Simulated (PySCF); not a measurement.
## Correlation energy of Rn²⁺ (radon, charge +2)

[Xe] 4f14 5d10 6s2 6p4, high-spin 3P determinant. Calculation: PySCF 2.14, in aug-cc-pwCVTZ-PP with ECP60MDF (8s7p6d4f1g, 96 functions); a scalar-relativistic core potential. Frozen: 5s2 5p6 5d10; 6 electrons correlated.

```json
{"level": "CCSD", "correlation energy (mhartree)": "-97.94"}
{"level": "(T)", "correlation energy (mhartree)": "-2.29"}
{"level": "CCSD(T)", "correlation energy (mhartree)": "-100.23"}
```

Diagnostics: T1 = 0.0056, D1 = 0.0149, largest double amplitude 0.029.

Task: Is a single reference adequate?

Result: Yes, within this model without spin-orbit coupling: T1 lies below 0.03 and no double amplitude reaches 0.07.

Spin-orbit coupling is strong in this species, so the high-spin LS determinant is a model state.
